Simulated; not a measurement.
All-electron atom: Am2+ in [Rn] 5f7.

All-electron calculation, scalar-relativistic Kohn-Sham, r2SCAN, spin-polarised, spherical densities, finite nucleus; open shells are filled with parallel spins first (spin-orbit coupling, left out, can overturn this in heavy ions); meta-GGA in the generalised Kohn-Sham scheme; Fermi nuclear charge, rms radius 5.9048 fm. Program: a radial shooting solver on a logarithmic mesh with Libxc functionals.

Energy parts (eV):
part                       energy
total                  -826391.39
kinetic                 984063.39
electron-nucleus      -2101987.54
Hartree                 305155.11
exchange-correlation    -13622.35

Orbitals (lengths in bohr, moments of r in powers of bohr):
[
 {"orbital": "1s down", "occ.": "1", "eigenvalue (eV)": "-125550.7", "<r>": "0.01301"},
 {"orbital": "1s up", "occ.": "1", "eigenvalue (eV)": "-125550.7", "<r>": "0.01301"},
 {"orbital": "2s down", "occ.": "1", "eigenvalue (eV)": "-23814.95", "<r>": "0.05458"},
 {"orbital": "2s up", "occ.": "1", "eigenvalue (eV)": "-23814.94", "<r>": "0.05458"},
 {"orbital": "2p down", "occ.": "3", "eigenvalue (eV)": "-19568.09", "<r>": "0.05131"},
 {"orbital": "2p up", "occ.": "3", "eigenvalue (eV)": "-19568.09", "<r>": "0.05131"},
 {"orbital": "3s up", "occ.": "1", "eigenvalue (eV)": "-6099.661", "<r>": "0.1408"},
 {"orbital": "3s down", "occ.": "1", "eigenvalue (eV)": "-6098.612", "<r>": "0.1408"},
 {"orbital": "3p up", "occ.": "3", "eigenvalue (eV)": "-4925.815", "<r>": "0.1458"},
 {"orbital": "3p down", "occ.": "3", "eigenvalue (eV)": "-4924.717", "<r>": "0.1458"},
 {"orbital": "3d up", "occ.": "5", "eigenvalue (eV)": "-3952.001", "<r>": "0.1329"},
 {"orbital": "3d down", "occ.": "5", "eigenvalue (eV)": "-3951.170", "<r>": "0.1329"},
 {"orbital": "4s up", "occ.": "1", "eigenvalue (eV)": "-1600.509", "<r>": "0.3039"},
 {"orbital": "4s down", "occ.": "1", "eigenvalue (eV)": "-1600.018", "<r>": "0.3040"},
 {"orbital": "4p up", "occ.": "3", "eigenvalue (eV)": "-1216.159", "<r>": "0.3284"},
 {"orbital": "4p down", "occ.": "3", "eigenvalue (eV)": "-1215.847", "<r>": "0.3285"},
 {"orbital": "4d up", "occ.": "5", "eigenvalue (eV)": "-844.0269", "<r>": "0.3403"},
 {"orbital": "4d down", "occ.": "5", "eigenvalue (eV)": "-843.6381", "<r>": "0.3404"},
 {"orbital": "4f up", "occ.": "7", "eigenvalue (eV)": "-456.8342", "<r>": "0.3340"},
 {"orbital": "4f down", "occ.": "7", "eigenvalue (eV)": "-455.9761", "<r>": "0.3339"},
 {"orbital": "5s up", "occ.": "1", "eigenvalue (eV)": "-371.1022", "<r>": "0.6296"},
 {"orbital": "5s down", "occ.": "1", "eigenvalue (eV)": "-368.1266", "<r>": "0.6269"},
 {"orbital": "5p up", "occ.": "3", "eigenvalue (eV)": "-251.5254", "<r>": "0.7095"},
 {"orbital": "5p down", "occ.": "3", "eigenvalue (eV)": "-247.3010", "<r>": "0.7058"},
 {"orbital": "5d up", "occ.": "5", "eigenvalue (eV)": "-128.3536", "<r>": "0.8272"},
 {"orbital": "5d down", "occ.": "5", "eigenvalue (eV)": "-123.0530", "<r>": "0.8233"},
 {"orbital": "6s up", "occ.": "1", "eigenvalue (eV)": "-66.9726", "<r>": "1.385"},
 {"orbital": "6s down", "occ.": "1", "eigenvalue (eV)": "-62.3813", "<r>": "1.413"},
 {"orbital": "6p up", "occ.": "3", "eigenvalue (eV)": "-38.1949", "<r>": "1.712"},
 {"orbital": "6p down", "occ.": "3", "eigenvalue (eV)": "-35.0349", "<r>": "1.760"},
 {"orbital": "5f up", "occ.": "7", "eigenvalue (eV)": "-17.4319", "<r>": "1.294"},
 {"orbital": "7s up", "occ.": "0", "eigenvalue (eV)": "-14.2728", "<r>": "3.421"},
 {"orbital": "6d up", "occ.": "0", "eigenvalue (eV)": "-13.1937", "<r>": "2.664"},
 {"orbital": "7s down", "occ.": "0", "eigenvalue (eV)": "-12.4845", "<r>": "3.581"},
 {"orbital": "5f down", "occ.": "0", "eigenvalue (eV)": "-12.2302", "<r>": "1.374"},
 {"orbital": "6d down", "occ.": "0", "eigenvalue (eV)": "-11.1258", "<r>": "2.792"}
]

The highest occupied level is 5f up at -17.432 eV. Spin moment in Bohr magnetons: 7.

Timing: the calculation behind this needed 0.38 s on one thread (processor not recorded).
